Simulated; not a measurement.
`F[SiH](F)[SiH](Cl)Cl` + GeH₄ → `F[SiH](F)[GeH3]` + `Cl[SiH2]Cl` at 500 K and 1 bar (formal exchange of groups at the Si–Si bond).

Isolated molecules relaxed with PBE0-D4/def2-TZVP; ΔE leaves out vibrations. CBS: MP2 limit from def2 TZ/QZ plus the TZ coupled-cluster correction, frozen cores. For Ge outer-core shells are correlated without core-valence functions, which leaves a few kJ/mol of doubt a bond. Scalar relativity is left out up to krypton. One conformer a species, not always the lowest.

| species | CCSD(T)/CBS energy (Eh) | H − E (kJ/mol) | S (J/(mol·K)) |
| --- | --- | --- | --- |
| `F[SiH](F)[SiH](Cl)Cl` | -1698.73569 | 124.1 | 467.8 |
| GeH₄ | -2078.49493 | 99.4 | 244.6 |
| `F[SiH](F)[GeH3]` | -2567.30741 | 142.8 | 403.3 |
| `Cl[SiH2]Cl` | -1209.93203 | 81.5 | 323.4 |

H − E and S are ideal-gas, rigid-rotor, harmonic terms from PBE0-D4/def2-TZVP, for one conformer and one mirror image of each species. 1 Eh = 2625.50 kJ/mol, R = 8.31446 J/(mol·K).

Task: By hand: ΔE, ΔH, ΔS and ΔG.

Result: ΔE = (-2567.30741) + (-1209.93203) − (-1698.73569) − (-2078.49493) = -0.00882 Eh = -23.2 kJ/mol. Δ(H − E) = 142.8 + 81.5 − 124.1 − 99.4 = 0.8, so ΔH = -22.4 kJ/mol. ΔS = 403.3 + 323.4 − 467.8 − 244.6 = 14.3 J/(mol·K). ΔG = -22.4 − 500 × (14.3)/1000 = -29.5 kJ/mol.

Task: By hand: the equilibrium constant, and the temperature at which ΔG would vanish if ΔH and ΔS stayed fixed.

Result: log₁₀ K = −ΔG/(RT ln 10) = 3.1. ΔH and −TΔS have one sign here, so there is no such temperature.

The number of gas molecules stays the same, so ΔS is small and ΔH decides. A doubt of 5 kJ/mol in ΔE shifts log₁₀ K by 0.5 here. Other conformers and mirror images would add mixing entropy, several J/(mol·K) or more a flexible species. Modes under 60 cm⁻¹, often nearly free rotors, make the harmonic entropy too high. These are equilibria of isolated gas molecules and say nothing of rates. Largest T1 diagnostic: 0.012 (customary marks: 0.02 for closed shells, 0.045 for open ones).

Wall-clock times of runs on species here (5 to 8 atoms): PBE0-D4/def2-TZVP relaxation (4 runs), 2.5 to 20 s each; PBE0-D4/def2-TZVP vibrational analysis (4 runs), 17 s to 1.7 min each. They ran on 2 to 4 threads of Intel Xeon Platinum 8488C or Intel Xeon Platinum 8581C (where recorded). Some hosts were shared with other jobs. The program was a development build.
